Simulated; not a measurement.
Cr, configuration [Ar] 3d5.5 4s0.5 (fractional occupations, a model configuration). Calculated with a radial shooting solver on a logarithmic mesh with Libxc functionals: scalar-relativistic Kohn-Sham, B86b exchange with PBE correlation, spin-polarised, spherical densities, finite nucleus; open shells are filled with parallel spins first; Fermi nuclear charge, rms radius 3.6452 fm.

Normalised radial functions P(r) = r R(r), r in bohr:

r         3s down    4s up
0.005286   0.1243   0.0313
0.008407   0.1813   0.0456
0.01337    0.2516   0.0633
0.02127    0.3202   0.0805
0.03382    0.3464   0.0870
0.05379    0.2562   0.0641
0.08555   -0.0234  -0.0066
0.1361    -0.4318  -0.1091
0.2164    -0.6067  -0.1496
0.3469    -0.0723  -0.0063
0.5517     0.8689   0.2217
0.8775     1.1362   0.1824
1.396      0.5727  -0.2094
2.22       0.1139  -0.5564
3.53       0.0067  -0.5292
5.614      0.0001  -0.2445
8.929      0.0000  -0.0465
14.2       0.0000  -0.0024
22.59      0.0000  0.0000
35.92      0.0000  0.0000

3s down: eigenvalue -70.397 eV, 2 radial nodes at r = 0.0831, 0.360 bohr, <r> = 0.904 bohr, 90 % of the charge inside 1.36 bohr. 4s up: eigenvalue -4.630 eV, 3 radial nodes at r = 0.0828, 0.351, 1.12 bohr, <r> = 3.34 bohr, 90 % of the charge inside 5.11 bohr.

Empty levels of this run are not shown, since the potential may be unsettled where no density lies.

Timing: the calculation behind this took 0.66 s (wall time) on one thread (processor not recorded).
